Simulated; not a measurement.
Cm XLIX, configuration [Kr] 4d10 4f2. Method: Dirac Kohn-Sham, BLYP, spin-unpolarised, spherical densities, finite nucleus; open shells fill j = l - 1/2 first; Fermi nuclear charge, rms radius 5.8153 fm; computed with a radial shooting solver on a logarithmic mesh with Libxc functionals.

Unscreened Slater integrals over Kohn-Sham orbitals (eV). Large and small components are both included. Empty in this configuration: 4f7/2.

\begin{tabular}{lr}
integral & value \\ \hline
F0(4f5/2,4f5/2) & 88.388 \\
F2(4f5/2,4f5/2) & 47.429 \\
F4(4f5/2,4f5/2) & 31.120 \\
F0(4f5/2,4d5/2) & 82.863 \\
F2(4f5/2,4d5/2) & 40.852 \\
F4(4f5/2,4d5/2) & 26.380 \\
G1(4f5/2,4d5/2) & 39.919 \\
G3(4f5/2,4d5/2) & 27.996 \\
G5(4f5/2,4d5/2) & 20.708 \\
F0(4f5/2,4d3/2) & 84.134 \\
F2(4f5/2,4d3/2) & 41.767 \\
G1(4f5/2,4d3/2) & 42.289 \\
G3(4f5/2,4d3/2) & 29.386 \\
F0(4f5/2,4p3/2) & 82.238 \\
F2(4f5/2,4p3/2) & 40.746 \\
G2(4f5/2,4p3/2) & 30.493 \\
G4(4f5/2,4p3/2) & 22.740 \\
F0(4f5/2,4f7/2) & 87.821 \\
F2(4f5/2,4f7/2) & 47.215 \\
F4(4f5/2,4f7/2) & 31.002 \\
G2(4f5/2,4f7/2) & 46.610 \\
G4(4f5/2,4f7/2) & 30.621 \\
G6(4f5/2,4f7/2) & 22.474 \\
F0(4d5/2,4d5/2) & 79.761 \\
F2(4d5/2,4d5/2) & 40.496 \\
F4(4d5/2,4d5/2) & 27.560 \\
F0(4d5/2,4d3/2) & 80.832 \\
F2(4d5/2,4d3/2) & 40.900 \\
G2(4d5/2,4d3/2) & 40.512 \\
G4(4d5/2,4d3/2) & 27.586 \\
F0(4d5/2,4p3/2) & 79.174 \\
F2(4d5/2,4p3/2) & 40.293 \\
G1(4d5/2,4p3/2) & 49.581 \\
G3(4d5/2,4p3/2) & 31.871 \\
F0(4d5/2,4f7/2) & 82.409 \\
F2(4d5/2,4f7/2) & 40.894 \\
F4(4d5/2,4f7/2) & 26.498 \\
G1(4d5/2,4f7/2) & 40.476 \\
G3(4d5/2,4f7/2) & 28.376 \\
G5(4d5/2,4f7/2) & 20.988 \\
F0(4d3/2,4d3/2) & 81.970 \\
F2(4d3/2,4d3/2) & 41.421 \\
F0(4d3/2,4p3/2) & 80.202 \\
F2(4d3/2,4p3/2) & 40.581 \\
G1(4d3/2,4p3/2) & 49.001 \\
G3(4d3/2,4p3/2) & 31.635 \\
F0(4d3/2,4f7/2) & 83.655 \\
F2(4d3/2,4f7/2) & 41.783 \\
G3(4d3/2,4f7/2) & 29.366 \\
G5(4d3/2,4f7/2) & 21.631 \\
F0(4p3/2,4p3/2) & 78.851 \\
F2(4p3/2,4p3/2) & 40.766 \\
F0(4p3/2,4f7/2) & 81.805 \\
F2(4p3/2,4f7/2) & 40.815 \\
G2(4p3/2,4f7/2) & 30.898 \\
G4(4p3/2,4f7/2) & 23.020 \\
F0(4f7/2,4f7/2) & 87.271 \\
F2(4f7/2,4f7/2) & 47.023 \\
F4(4f7/2,4f7/2) & 30.900 \\
F6(4f7/2,4f7/2) & 22.681 \\
\end{tabular}

Cost: the run behind this took 0.15 s of wall time on one thread (processor not recorded).
